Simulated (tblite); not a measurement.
Species: C6H12F (doublet state).
SMILES with atom numbers: `[CH3:1][CH2:2][C@@H:3]([CH3:4])[CH:5][CH2:6][F:7]` (hydrogens: H8, H9, H10 on C1; H11, H12 on C2; H13 on C3; H14, H15, H16 on C4; H17 on C5; H18, H19 on C6)

Geometry (GFN2-xTB, Å), atoms numbered from 1 in this order:
```xyz
19
C6H12F angstrom
C     -1.265   -1.554   -0.368
C     -1.379   -0.102    0.077
C     -0.036    0.658   -0.058
C     -0.264    2.141    0.269
C      0.986    0.080    0.838
C      2.098   -0.759    0.368
F      2.051   -2.040    0.931
H     -0.544   -2.088    0.245
H     -0.947   -1.613   -1.407
H     -2.228   -2.052   -0.277
H     -2.128    0.411   -0.530
H     -1.702   -0.061    1.118
H      0.297    0.571   -1.098
H     -1.014    2.563   -0.396
H     -0.608    2.252    1.295
H      0.660    2.701    0.151
H      0.850    0.173    1.902
H      3.079   -0.367    0.678
H      2.083   -0.906   -0.716
```

Computed with GFN2-xTB (tblite): harmonic, unscaled wavenumbers at the GFN2-xTB geometry, gas phase. The method is semi-empirical: single wavenumbers can be off by several per cent or more. One conformer, not necessarily the lowest. Open shells enter through the occupations alone, without spin polarisation, and single modes of such species can be off by tens of per cent.

Harmonic wavenumbers (cm⁻¹): 47.1, 48.2, 96.6, 205.0, 220.1, 233.8, 279.4, 310.3, 368.9, 414.9, 485.4, 570.3, 803.8, 854.0, 891.3, 906.8, 958.2, 994.7, 1031.4, 1064.5, 1097.3, 1132.2, 1141.3, 1176.1, 1200.1, 1244.6, 1261.1, 1277.9, 1310.2, 1325.5, 1377.6, 1403.7, 1415.3, 1422.2, 1483.3, 1496.2, 1500.0, 1502.0, 1505.8, 2844.0, 2927.7, 2951.7, 2967.6, 2987.2, 3028.6, 3034.1, 3035.2, 3038.9, 3043.3, 3051.0, 3109.3.

A = 3224, B = 1734, C = 1220 MHz; mass 103.092 u (most abundant isotopes); point group C1, symmetry number 1; spin multiplicity 2.

Problem. What is the zero-point energy?

Solution. Half the sum of the wavenumbers: 36038 cm⁻¹ = 103.04 kcal/mol.

Problem. What is S at 400 K and 1 bar for an ideal gas of classical rigid rotors and harmonic oscillators?

Solution. Translation 41.29, rotation 29.12, vibration 35.99, spin (R ln 2) 1.38: S = 107.8 cal/(mol K).

Problem. And Cp and H(400 K) − H(0)?

Solution. Cp = 43.84 cal/(mol K), of which vibrations give 35.90 (their classical limit is 51 R = 101.3); H(400 K) − H(0) = 10.45 kcal/mol without the zero-point energy, 7.27 from vibrations.

Problem. How do the functions run with temperature in this model?

Solution. 
```csv
T (K),S (cal/(mol K)),Cp (cal/(mol K)),H − H(0) (kcal/mol),G − H(0) (kcal/mol),ln q(vib)
150,77.5,22.3,2.29,-9.33,3.09
250,90.7,30.2,4.91,-17.76,5.49
298.15,96.3,34.5,6.46,-22.26,6.62
600,128.7,59.5,20.87,-56.34,13.50
900,156.1,75.4,41.29,-99.17,20.08
```

q(vib) and H(0) count from the zero-point level.

Problem. Blend soft modes into free rotors: weight 1/[1 + (100 cm⁻¹/ν̃)⁴] for the oscillator and the rest for a rotor with moment μB/(μ + B), μ = h/(8π²ν), B = 10⁻⁴⁴ kg m². What vibrational entropy results?

Solution. 32.42 cal/(mol K) in place of 35.99, which changes −T·S at 400 K by +1.43 kcal/mol.

Problem. What must be added to the electronic energy to get the Gibbs energy at 400 K and 1 bar?

Solution. ZPE + [H(400 K) − H(0)] − T·S = 103.04 + 10.45 − 43.11 = 70.38 kcal/mol.

Problem. Which modes carry the vibrational entropy at 400 K?

Solution. 47.1 cm⁻¹: 5.52; 48.2 cm⁻¹: 5.47; 96.6 cm⁻¹: 4.10; 205.0 cm⁻¹: 2.64; 220.1 cm⁻¹: 2.50; 233.8 cm⁻¹: 2.39 cal/(mol K); the other 45 give 13.37 together.

Hindered rotation and anharmonicity are outside this model. Other conformers, if any are populated, would add a mixing term that is left out. The structure is chiral; the term R ln 2 for an equal mix with its mirror image is left out.

Run time: the GFN2-xTB harmonic vibrations run behind this (19 atoms in its input) took 0.42 s on one thread of Arm Neoverse V2. The host was shared with other jobs, which can slow a run.
